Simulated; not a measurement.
Ideal-gas functions of ClH₃SeSi, SMILES `Cl[SiH2][SeH]` at 400 K and 1 bar, from a frequency run at PBE0-D4/def2-TZVP.

Molar mass 145.52 g/mol, point group Cs (symmetry number 1), electronic degeneracy 1, moments of inertia 46.493, 316.419, 356.969 u Å². Harmonic wavenumbers (cm⁻¹, unscaled): 72, 132, 407, 554, 561, 644, 659, 844, 960, 2241, 2251, 2431.

Use S(trans) = R[1.5 ln M + 2.5 ln T − 1.1517]; rotational temperatures θ = 24.2544 K / I; S(rot) = R[ln(√π/σ · √(T³/θAθBθC)) + 1.5]; for each mode x = 1.438777 ν̃/T, S = R[x/(eˣ − 1) − ln(1 − e⁻ˣ)] and H = RT x/(eˣ − 1); 1 cm⁻¹ = 0.0119627 kJ/mol; R = 8.31446 J/(mol·K).

Q: By hand: the entropy, in J/(mol·K).

A: Translation 177.1. Rotation: θ = 0.5217, 0.0767, 0.0679 K, giving 116.5. Vibration, mode by mode: 19.57, 14.59, 5.85, 3.83, 3.76, 2.97, 2.85, 1.68, 1.21, 0.02, 0.02, 0.01, in all 56.4. Electronic 0.0. Sum 350.0 J/(mol·K).

Q: By hand: H − E and G − E in kJ/mol, counted from the electronic energy.

A: Zero-point energy ½ × 11756 × 0.0119627 = 70.3; thermal vibration 11.6; translation, rotation and pV give 4 RT = 13.3. H − E = 95.2 kJ/mol, and G − E = 95.2 − 400 × 350.0/1000 = -44.8 kJ/mol.

Vibration gives 16 % of the entropy, 34.2 J/(mol·K) of it from the modes under 150 cm⁻¹: soft modes count most, and the harmonic formula is weakest for them. The sum counts one conformer and one mirror image; others add a mixing term.

Wall-clock times of runs on this molecule (6 atoms): PBE0-D4/def2-TZVP relaxation, 13 s; PBE0-D4/def2-TZVP vibrational analysis, 80 s. They ran on 2 threads (processor not recorded). The program was a development build.
